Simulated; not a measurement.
Ideal-gas functions of GaH₃OSi, SMILES `[O]1[SiH2][GaH]1` at 500 K and 1 bar, from a frequency run at PBE0-D4/def2-TZVP.

Molar mass 116.83 g/mol, point group Cs (symmetry number 1), electronic degeneracy 1, moments of inertia 27.788, 129.898, 151.801 u Å². Harmonic wavenumbers (cm⁻¹, unscaled): 350, 400, 408, 453, 550, 652, 787, 901, 987, 1998, 2201, 2210.

Use S(trans) = R[1.5 ln M + 2.5 ln T − 1.1517]; rotational temperatures θ = 24.2544 K / I; S(rot) = R[ln(√π/σ · √(T³/θAθBθC)) + 1.5]; for each mode x = 1.438777 ν̃/T, S = R[x/(eˣ − 1) − ln(1 − e⁻ˣ)] and H = RT x/(eˣ − 1); 1 cm⁻¹ = 0.0119627 kJ/mol; R = 8.31446 J/(mol·K).

Task: By hand: the entropy, in J/(mol·K).

Result: Translation 179.0. Rotation: θ = 0.8728, 0.1867, 0.1598 K, giving 109.9. Vibration, mode by mode: 8.60, 7.59, 7.44, 6.68, 5.31, 4.20, 3.09, 2.39, 1.97, 0.18, 0.11, 0.11, in all 47.7. Electronic 0.0. Sum 336.6 J/(mol·K).

Task: By hand: H − E and G − E in kJ/mol, counted from the electronic energy.

Result: Zero-point energy ½ × 11897 × 0.0119627 = 71.2; thermal vibration 14.8; translation, rotation and pV give 4 RT = 16.6. H − E = 102.6 kJ/mol, and G − E = 102.6 − 500 × 336.6/1000 = -65.7 kJ/mol.

Vibration gives 14 % of the entropy.

Wall times of runs on this molecule (6 atoms): PBE0-D4/def2-TZVP relaxation, 14 s; PBE0-D4/def2-TZVP vibrational analysis, 54 s. They ran on 2 threads of Intel Xeon at 2.6 GHz. The hosts were shared with other jobs. The program was a development build.
